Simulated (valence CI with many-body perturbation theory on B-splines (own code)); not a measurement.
E1 transitions of At⁷⁰⁺

Computed by relativistic CI+MBPT: five valence electrons over a frozen Dirac-Fock core [Ne], radial functions for each j: 9 s, 9 p, 8 d, 6 f, 3 g, 1 h, with the one-electron correlation potential Σ1 (screened to all orders), the two-electron term Σ2, the three-electron term Σ3, Breit, model QED; selected single and double excitations, second order for the rest (own B-spline code, finite nucleus).

The last digits are not significant, and no measured levels were compared; by estimate large intervals hold to a few tenths of a per cent, small ones and those within an open d or f shell to about a per cent. Among the levels kept, up to 610 cm⁻¹ of a level comes from second order outside the variational space, and about a tenth of that is noise between levels of different J, which matters for small intervals.

Lines 51 to 100 of 217 in falling wavelength, among levels below 107.97 Ry, chosen from the strongest by gf and those to the six lowest levels. Wavelengths and rates use the calculated energies. Electric multipoles are in the length gauge, E1 and E2 with the static RPA response of the core. Weak lines are less certain than strong ones. Lines between different terms over intervals too small for the method are left out, as are lines whose strength nearly cancels. The highest levels of a list are the least certain.

Levels are named by their leading jj configuration (3d3/2^4 stands for four electrons in 3d with j = 3/2), which in mixed levels can hold well under half, so a name can repeat and another be missing. Letters in brackets count levels of one name in rising energy.

```tsv
λ vac (nm)	Upper	Lower	A (s⁻¹)	log gf	Branch %
5.074	(3s^2 3p1/2 3p3/2 3d3/2) J=3/2 [a]	(3s^2 3p1/2 3p3/2^2) J=1/2	4.22e+09	-2.19	0.4
5.014	(3s^2 3p1/2 3d3/2 3d5/2) J=3/2	(3s^2 3p1/2 3p3/2 3d5/2) J=1/2	6.78e+09	-1.99	0.7
5.011	(3s 3p1/2^2 3p3/2 3d3/2) J=3/2 [b]	(3s^2 3p1/2 3p3/2 3d3/2) J=3/2 [a]	1.69e+10	-1.60	0.9
5.007	(3s 3p1/2^2 3p3/2 3d5/2) J=7/2 [a]	(3s^2 3p1/2 3p3/2 3d5/2) J=7/2 [a]	6.53e+09	-1.71	0.9
4.998	(3s^2 3p1/2 3p3/2^2) J=5/2	(3s^2 3p1/2^2 3d5/2) J=5/2	4.96e+07	-3.95	2.9
4.989	(3s 3p1/2^2 3p3/2 3d3/2) J=3/2 [b]	(3s^2 3p1/2 3p3/2 3d3/2) J=1/2 [a]	1.61e+10	-1.62	0.9
4.989	(3s 3p1/2^2 3p3/2 3d3/2) J=5/2 [b]	(3s^2 3p1/2 3p3/2 3d3/2) J=7/2	6.81e+10	-0.82	2.5
4.968	(3s^2 3p1/2 3d3/2 3d5/2) J=7/2 [a]	(3s^2 3p1/2 3p3/2 3d5/2) J=7/2 [b]	9.36e+09	-1.56	1.2
4.928	(3s 3p1/2^2 3p3/2 3d5/2) J=7/2 [b]	(3s^2 3p1/2 3p3/2 3d5/2) J=9/2	5.73e+10	-0.78	1.6
4.924	(3s 3p1/2^2 3p3/2^2) J=3/2	(3s^2 3p1/2 3p3/2^2) J=3/2	2.50e+10	-1.44	1.1
4.903	(3s 3p1/2^2 3d3/2^2) J=5/2	(3s 3p1/2^2 3p3/2 3d3/2) J=5/2 [b]	1.15e+10	-1.61	9.7
4.903	(3s^2 3p1/2 3d3/2 3d5/2) J=7/2 [a]	(3s^2 3p1/2 3p3/2 3d5/2) J=5/2 [b]	4.47e+09	-1.89	0.6
4.901	(3s 3p1/2^2 3p3/2 3d3/2) J=3/2 [b]	(3s^2 3p1/2 3p3/2 3d3/2) J=5/2 [a]	3.75e+10	-1.27	2.0
4.869	(3s^2 3p1/2 3d3/2 3d5/2) J=5/2 [a]	(3s^2 3p1/2 3p3/2 3d5/2) J=7/2 [b]	1.48e+10	-1.50	1.2
4.829	(3s 3p1/2^2 3p3/2^2) J=1/2	(3s^2 3p1/2 3p3/2^2) J=3/2	5.02e+08	-3.45	0.0
4.818	(3s 3p1/2^2 3p3/2 3d3/2) J=5/2 [b]	(3s^2 3p1/2 3p3/2 3d3/2) J=3/2 [a]	8.78e+09	-1.74	0.3
4.817	(3s^2 3p1/2 3p3/2 3d3/2) J=5/2 [a]	(3s^2 3p1/2 3p3/2^2) J=5/2	1.11e+10	-1.63	78.3
4.718	(3s 3p1/2^2 3d3/2^2) J=5/2	(3s 3p1/2^2 3p3/2 3d3/2) J=3/2 [b]	2.91e+10	-1.24	24.6
4.715	(3s^2 3p1/2 3p3/2 3d3/2) J=3/2 [a]	(3s^2 3p1/2 3p3/2^2) J=5/2	3.41e+10	-1.34	3.3
4.687	(3s 3p1/2^2 3p3/2 3d3/2) J=1/2 [b]	(3s^2 3p1/2 3p3/2 3d3/2) J=3/2 [a]	8.19e+10	-1.27	2.0
4.677	(3s^2 3p1/2 3d3/2 3d5/2) J=3/2	(3s^2 3p1/2 3p3/2 3d5/2) J=5/2 [b]	6.83e+09	-2.05	0.7
4.668	(3s 3p1/2^2 3p3/2 3d3/2) J=1/2 [b]	(3s^2 3p1/2 3p3/2 3d3/2) J=1/2 [a]	1.32e+10	-2.06	0.3
4.666	(3s 3p1/2^2 3p3/2 3d5/2) J=3/2 [b]	(3s^2 3p1/2 3p3/2 3d5/2) J=5/2 [a]	1.87e+10	-1.61	0.6
4.664	(3s^2 3p1/2 3d3/2 3d5/2) J=9/2	(3s^2 3p1/2 3p3/2 3d5/2) J=7/2 [b]	4.71e+09	-1.81	0.8
4.651	(3s 3p1/2^2 3p3/2 3d5/2) J=7/2 [b]	(3s^2 3p1/2 3p3/2 3d5/2) J=7/2 [a]	2.76e+10	-1.14	0.8
4.651	(3s 3p1/2^2 3p3/2 3d5/2) J=5/2 [b]	(3s^2 3p1/2 3p3/2 3d5/2) J=3/2 [a]	1.17e+10	-1.64	0.5
4.641	(3s 3p1/2^2 3p3/2 3d3/2) J=3/2 [b]	(3s 3p1/2^2 3p3/2^2) J=1/2	8.30e+09	-1.97	0.4
4.584	(3s 3p1/2^2 3p3/2 3d3/2) J=5/2 [a]	(3s 3p1/2^2 3p3/2^2) J=5/2	7.64e+09	-1.84	10.1
4.577	(3s^2 3p1/2 3p3/2 3d3/2) J=5/2 [a]	(3s^2 3p1/2 3p3/2^2) J=3/2	2.08e+08	-3.41	1.5
4.563	(3s^2 3p1/2 3p3/2 3d3/2) J=7/2	(3s^2 3p1/2 3p3/2^2) J=5/2	2.90e+09	-2.14	97.7
4.557	(3s 3p1/2^2 3p3/2 3d3/2) J=3/2 [b]	(3s 3p1/2^2 3p3/2^2) J=3/2	1.94e+10	-1.62	1.0
4.546	(3s 3p1/2^2 3p3/2 3d3/2) J=3/2 [a]	(3s 3p1/2^2 3p3/2^2) J=5/2	2.45e+10	-1.52	9.8
4.527	(3s^2 3p1/2 3d3/2 3d5/2) J=7/2 [a]	(3s^2 3p1/2 3p3/2 3d5/2) J=5/2 [a]	4.92e+09	-1.92	0.6
4.512	(3s^2 3p1/2^2 3d3/2) J=3/2	(3s^2 3p1/2^2 3p3/2) J=3/2	1.83e+10	-1.65	100.0
4.503	(3s^2 3p1/2 3p3/2 3d3/2) J=1/2 [a]	(3s^2 3p1/2 3p3/2^2) J=3/2	7.98e+09	-2.31	44.9
4.485	(3s^2 3p1/2 3p3/2 3d3/2) J=3/2 [a]	(3s^2 3p1/2 3p3/2^2) J=3/2	4.48e+08	-3.27	0.0
4.431	(3s^2 3p1/2 3d3/2^2) J=1/2	(3s^2 3p1/2 3p3/2 3d3/2) J=1/2 [b]	2.53e+10	-1.83	0.2
4.421	(3s^2 3p1/2 3d3/2^2) J=5/2	(3s^2 3p1/2 3p3/2 3d3/2) J=7/2	6.79e+09	-1.92	0.1
4.396	(3s 3p1/2^2 3d3/2^2) J=3/2	(3s 3p1/2^2 3p3/2 3d3/2) J=3/2 [a]	2.21e+10	-1.59	19.4
4.376	(3s 3p1/2^2 3d3/2^2) J=5/2	(3s 3p1/2^2 3p3/2 3d3/2) J=7/2	1.55e+10	-1.57	13.1
4.368	(3s 3p1/2^2 3p3/2 3d3/2) J=7/2	(3s 3p1/2^2 3p3/2^2) J=5/2	7.96e+09	-1.74	9.4
4.215	(3s^2 3p1/2 3d3/2 3d5/2) J=7/2 [a]	(3s^2 3p1/2 3p3/2 3d5/2) J=7/2 [a]	4.24e+09	-2.04	0.5
4.205	(3s^2 3p1/2 3d3/2^2) J=5/2	(3s^2 3p1/2 3p3/2 3d3/2) J=5/2 [a]	1.17e+10	-1.73	0.1
4.197	(3s^2 3p1/2 3d3/2 3d5/2) J=9/2	(3s^2 3p1/2 3p3/2 3d5/2) J=9/2	2.33e+10	-1.21	3.9
4.178	(3s 3p1/2^2 3d3/2^2) J=5/2	(3s 3p1/2^2 3p3/2 3d3/2) J=5/2 [a]	1.42e+10	-1.65	12.0
4.170	(3s^2 3p1/2 3d3/2 3d5/2) J=5/2 [b]	(3s^2 3p1/2 3p3/2 3d5/2) J=3/2 [b]	5.68e+09	-2.05	0.0
4.145	(3s^2 3p1/2 3d3/2^2) J=3/2	(3s^2 3p1/2 3p3/2 3d3/2) J=5/2 [b]	1.55e+10	-1.80	0.1
4.076	(3s^2 3p1/2 3p3/2 3d3/2) J=1/2 [b]	(3s^2 3p1/2 3p3/2^2) J=1/2	1.89e+09	-3.03	0.0
4.041	(3s^2 3p1/2 3p3/2 3d3/2) J=3/2 [b]	(3s^2 3p1/2 3p3/2^2) J=1/2	2.12e+09	-2.68	0.0
4.020	(3s^2 3p1/2 3p3/2 3d3/2) J=5/2 [b]	(3s^2 3p1/2 3p3/2^2) J=5/2	4.56e+09	-2.18	0.0
```

Timing: the run behind this took 3 min (wall time) on one thread of Arm Neoverse V2. The host was shared with other jobs, which can slow a run.
